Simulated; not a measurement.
Results of a calculation; reference values are marked as such.
Problem. The mean radii <r> (bohr) of the occupied orbitals of an atom or ion are listed with their occupations. Level of theory: scalar-relativistic Kohn-Sham, LDA (Slater exchange, VWN5 correlation), spin-polarised, spherical densities, finite nucleus; Fermi nuclear charge, rms radius of each element as measured or else 0.836 A^(1/3) + 0.57 fm (a radial shooting solver on a logarithmic mesh with Libxc functionals).

orbital  occ.      <r>
1s down     1  0.01302
1s up       1  0.01302
2s up       1  0.05462
2s down     1  0.05462
2p up       3  0.05132
2p down     3  0.05131
3s up       1   0.1405
3s down     1   0.1404
3p up       3   0.1451
3p down     3   0.1450
3d up       5   0.1320
3d down     5   0.1319
4s up       1   0.2919
4s down     1   0.2922
4p up       3   0.3106
4p down     3   0.3110
4d up       5   0.3132
4d down     5   0.3138
4f up       5   0.2919

Name the element and its charge. Open shells, if any, are filled with parallel spins first.

Solution. Z = 95, americium, charge +44: Am44+ in [Kr] 4d10 4f5. The 1s radius gives Z: for a bare nucleus <r> = (2 gamma + 1)/(2Z) with gamma = sqrt(1 - (Z/c)^2), 0.01285 bohr for Z = 95, and screening makes it slightly larger (0.01302 here). The occupations add up to 51, and the charge is Z minus that.

The calculation behind this took 0.19 s on one thread (processor not recorded).
